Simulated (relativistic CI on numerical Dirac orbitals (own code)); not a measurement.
**Radial parameters of Md⁺**

Calculated at this level of theory: Dirac-Coulomb-Breit CI, separate exchange-only KLI orbitals for each configuration, model QED (radiative potential, 1s self-energy scaled to tabulated hydrogen-like ionisation energies), valence Slater integrals scaled by 0.85, P86 correlation energy added to each configuration (own radial code, finite nucleus).

Slater integrals F^k, G^k are unscaled and averaged over j, outside the closed core [Rn]; ζ comes from projecting the Hamiltonian with its Breit term on Σ l·s of the shell.

- 5f13 7s: ζ(5f) = 4599.4, G^3(5f,7s) = 3560.7 cm⁻¹; <r>(5f) = 1.089, <r^2>(5f) = 1.476, <r>(7s) = 3.555, <r^2>(7s) = 14.25 (bohr units).
- 5f13 7p: ζ(5f) = 4583.3, F^2(5f,7p) = 6756.7, G^2(5f,7p) = 1675.9, G^4(5f,7p) = 1468, ζ(7p) = 4625.3 cm⁻¹; <r>(5f) = 1.084, <r^2>(5f) = 1.454, <r>(7p) = 4.971, <r^2>(7p) = 27.81 (bohr units).
- 5f13 6d: ζ(5f) = 4616.2, F^2(5f,6d) = 21448, F^4(5f,6d) = 10445, G^1(5f,6d) = 11470, G^3(5f,6d) = 8240.5, G^5(5f,6d) = 6101.3, ζ(6d) = 435.37 cm⁻¹; <r>(5f) = 1.091, <r^2>(5f) = 1.487, <r>(6d) = 3.142, <r^2>(6d) = 11.92 (bohr units).

In this model ζ of a weakly bound d, f or g electron outside closed shells comes out too small, for d by up to a factor of two or three and at times with the wrong sign; that of an outer p electron is too small as well.

For a near-neutral ion this model can misplace configurations by up to about 10,000 cm⁻¹ (more where the count of f electrons changes) and terms by 10 to 25 % of their spread. Rates follow the energies as ν³ (E1, M1) or ν⁵ (E2), so they and the lifetimes can be off by large factors. The fine structure of a lone outer electron comes out too small, for d and f at times inverted, and misplaced configurations move strength between like terms.

Averages of the first 10 configurations, taken without configuration mixing, which lowers the lowest level and can move excited configurations by several eV; other configurations of the list can lie among them:

```
Configuration  Parity  States  Average energy above the lowest level (eV)
      5f13 7s     odd      28                                         0.9
         5f14    even       1                                         2.7
      5f13 7p    even      84                                         4.9
      5f13 6d     odd     140                                         4.1
     5f12 7s2    even      91                                         4.4
      5f13 7d     odd     140                                         8.6
   5f12 7s 6d    even    1820                                         6.5
     5f12 6d2    even    4095                                         9.4
      5f13 8s     odd      28                                         7.5
   5f12 7s 7p     odd    1092                                         8.6
```

The calculation behind this took 3.7 s (wall time) on one thread of Intel Xeon Platinum 8375C (Ice Lake). The host was shared, so the time is rough.
